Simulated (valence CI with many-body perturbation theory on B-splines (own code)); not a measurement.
# Fr⁷¹⁺: magnetic and hyperfine properties of the levels

Calculated by configuration interaction combined with many-body perturbation theory (CI+MBPT): six valence electrons over a frozen Dirac-Fock core [Ne], a basis of 9 s, 9 p, 8 d, 6 f, 3 g, 1 h functions for each j, with the one-electron correlation potential Σ1, the two-electron term Σ2, the three-electron term Σ3, Breit, model QED; selected CI, second order for the rest, scaled by the run's own slope (own B-spline code, finite nucleus).

The last digits are not significant, and no measured levels were compared; by estimate large intervals hold to a few tenths of a per cent, small ones and those within an open d or f shell to about a per cent. Among the levels kept, up to 1200 cm⁻¹ of a level comes from second order outside the variational space, and about a tenth of that is noise between levels of different J, which matters for small intervals.

A/g_I is the dipole constant over the nuclear g factor μ/I (μ in nuclear magnetons, uniformly magnetised nucleus), B/Q the quadrupole constant per barn. Both hold the static response of the core; the bare values leave it out. Large factors of s and p1/2 electrons are usually good to 5 to 10 %; those of open d and f shells near neutrality can be off by tens of per cent, and small factors of p3/2, d and f electrons come from cancelling terms and can be off by a factor of two or in sign, in half-filled shells by more. B is blank for J = 1/2, where it vanishes, and for nearly pure S terms. Energies count from the lowest level. Levels with J = 0 are left out.

Levels are named by their leading jj configuration (3d3/2^4 stands for four electrons in 3d with j = 3/2), which in mixed levels can hold well under half, so a name can repeat and another be missing. Letters in brackets count levels of one name in rising energy.

| Level | E (eV) | g | A/g_I (MHz) | A/g_I bare | B/Q (MHz/b) | B/Q bare |
| --- | --- | --- | --- | --- | --- | --- |
| (3s^2 3p1/2^2 3p3/2^2) J=2 | 0.0 | 1.320 | 369000 | 367000 | 33300 | 32900 |
| (3s^2 3p1/2^2 3p3/2 3d3/2) J=2 | 289.9 | 1.039 | 284000 | 286000 | -4850 | -4570 |
| (3s^2 3p1/2^2 3p3/2 3d3/2) J=1 | 301.0 | 1.077 | 276000 | 279000 | -353000 | -352000 |
| (3s^2 3p1/2^2 3p3/2 3d3/2) J=3 | 301.1 | 1.066 | 282000 | 284000 | 869000 | 863000 |
| (3s^2 3p1/2^2 3p3/2 3d5/2) J=4 | 464.5 | 1.238 | 184000 | 187000 | 880000 | 875000 |
| (3s^2 3p1/2^2 3p3/2 3d5/2) J=2 | 474.7 | 1.214 | 105000 | 109000 | -500000 | -494000 |
| (3s^2 3p1/2^2 3p3/2 3d5/2) J=3 | 496.5 | 1.207 | 163000 | 166000 | -63200 | -59500 |
| (3s^2 3p1/2^2 3p3/2 3d5/2) J=1 | 511.0 | 1.059 | -143000 | -134000 | 113000 | 113000 |
| (3s^2 3p1/2^2 3d3/2^2) J=2 | 592.4 | 0.759 | 200000 | 206000 | 4290 | 4470 |
| (3s^2 3p1/2 3p3/2^3) J=1 | 770.0 | 1.484 | -635000 | -620000 | -385000 | -381000 |
| (3s^2 3p1/2^2 3d3/2 3d5/2) J=3 | 773.6 | 1.066 | 112000 | 117000 | 37100 | 37900 |
| (3s^2 3p1/2 3p3/2^3) J=2 | 781.2 | 1.141 | 1380000 | 1370000 | -806000 | -797000 |
| (3s^2 3p1/2^2 3d3/2 3d5/2) J=2 | 787.1 | 1.158 | 88500 | 93400 | -65500 | -67300 |
| (3s^2 3p1/2^2 3d3/2 3d5/2) J=4 | 792.4 | 1.044 | 123000 | 128000 | 241000 | 247000 |
| (3s^2 3p1/2^2 3d3/2 3d5/2) J=1 | 793.9 | 1.494 | -12000 | -8530 | 47800 | 49000 |
| (3s^2 3p1/2^2 3d5/2^2) J=4 | 965.3 | 1.173 | 79100 | 83400 | 111000 | 113000 |
| (3s^2 3p1/2^2 3d5/2^2) J=2 | 977.3 | 1.194 | 78100 | 82800 | -71400 | -73200 |
| (3s 3p1/2^2 3p3/2^3) J=2 | 1009.3 | 1.456 | 3050000 | 3010000 | -707000 | -700000 |
| (3s^2 3p1/2 3p3/2^2 3d3/2) J=1 [a] | 1030.8 | 1.181 | -1680000 | -1640000 | -279000 | -277000 |
| (3s^2 3p1/2 3p3/2^2 3d3/2) J=2 [a] | 1047.4 | 1.025 | 703000 | 697000 | -392000 | -388000 |
| (3s^2 3p1/2 3p3/2^2 3d3/2) J=1 [b] | 1053.0 | 1.015 | 727000 | 720000 | -140000 | -139000 |
| (3s^2 3p1/2 3p3/2^2 3d3/2) J=3 [a] | 1057.0 | 1.054 | 687000 | 682000 | 32700 | 34000 |
| (3s^2 3p1/2 3p3/2^2 3d3/2) J=4 | 1065.5 | 1.033 | 812000 | 805000 | 138000 | 142000 |
| (3s^2 3p1/2 3p3/2^2 3d3/2) J=2 [b] | 1083.3 | 0.791 | 1170000 | 1160000 | 460000 | 459000 |
| (3s^2 3p1/2 3p3/2^2 3d3/2) J=3 [b] | 1100.3 | 1.154 | 84800 | 89900 | 76500 | 77100 |
| (3s^2 3p1/2 3p3/2^2 3d3/2) J=2 [c] | 1111.1 | 1.239 | 701000 | 694000 | -72500 | -74100 |
| (3s^2 3p1/2 3p3/2^2 3d3/2) J=1 [c] | 1119.6 | 1.390 | 191000 | 193000 | 370000 | 367000 |
| (3s^2 3p1/2 3p3/2^2 3d3/2) J=1 [d] | 1135.0 | 0.956 | -985000 | -959000 | -263000 | -258000 |
| (3s^2 3p1/2 3p3/2^2 3d5/2) J=4 [a] | 1217.0 | 1.292 | -183000 | -175000 | 227000 | 229000 |
| (3s^2 3p1/2 3p3/2^2 3d5/2) J=3 [a] | 1217.2 | 1.307 | -327000 | -316000 | 94300 | 95400 |
| (3s^2 3p1/2 3p3/2^2 3d5/2) J=4 [b] | 1232.2 | 1.168 | 697000 | 691000 | 39900 | 41500 |
| (3s^2 3p1/2 3p3/2^2 3d5/2) J=5 | 1235.6 | 1.181 | 629000 | 624000 | 162000 | 164000 |
| (3s^2 3p1/2 3p3/2^2 3d5/2) J=1 [a] | 1238.0 | 0.859 | 1910000 | 1890000 | 19500 | 19700 |
| (3s^2 3p1/2 3p3/2^2 3d5/2) J=2 [a] | 1259.1 | 1.273 | -558000 | -543000 | 680000 | 675000 |

Cost: the calculation behind this needed 6.7 min of wall time on one thread of Intel Xeon at 2.3 GHz. The host was shared with other jobs.
